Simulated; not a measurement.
Born–Oppenheimer molecular dynamics of CH4BFSi (8 atoms, charge 0, multiplicity 1). It starts from a relaxed structure.

These are results of RKS revPBE-D4/cc-pVDZ, not measurements.

```
ensemble                      : NVE (velocity Verlet)
time step                     : 1 fs
steps asked                   : 150
starting velocities drawn for : 700 K
seed                          : 169863
```

First frame:

```xyz
8
Properties=species:S:1:pos:R:3
C 0.145 1.124 -0.509
Si -0.875 -0.215 0.466
B 0.056 -1.896 0.237
F 0.219 -3.166 -0.017
H -0.436 2.069 -0.488
H 0.263 0.827 -1.570
H 1.141 1.309 -0.066
H -0.514 -0.051 1.946
```

Task: What does the run give?

Result: All steps were run.

```yaml
steps_done: 150
time_covered: 150 fs
mean_temperature_over_the_second_half: 345 K
spread_of_the_potential_energy_over_the_second_half: 8.6 meV per atom
mean_potential_energy_of_the_second_half_above_the_start: 35.4 meV per atom
```

The conserved energy stayed within 1.9 meV per atom of its start (net change 0.89 meV per atom), so the integration is sound. Over the second half the temperature averaged 0.49 of the 700 K drawn at the start: a run that starts near a minimum puts about half its kinetic energy into the potential. A run of 0.15 ps of so small a system gives no equilibrium averages.

Task: What happens to the structure?

Result: The same pairs are bonded in the first frame and the last. Pairs count as bonded within 1.25 times the sum of covalent radii (0.12 Å more for H–H). This is one draw of velocities; another would differ in detail.

Task: How do temperature and energy run in time?

Result: 
```
time (fs)  T (K)  potential energy less start (eV)  conserved less start (meV/atom)
        0    700                             0.000                             0.00
       12    298                             0.320                             1.02
       24    357                             0.276                             1.27
       36    327                             0.298                             1.14
       48    368                             0.264                             0.85
       60    416                             0.226                             0.66
       72    282                             0.334                             1.14
       84    382                             0.257                             1.35
       96    272                             0.339                             0.92
      108    530                             0.133                             0.17
      120    265                             0.344                             0.78
      132    272                             0.347                             1.80
      144    286                             0.331                             1.21
```

The run took 5.1 min on 1 thread of Arm Neoverse V1, with other jobs on the host, peak memory 0.11 GiB.
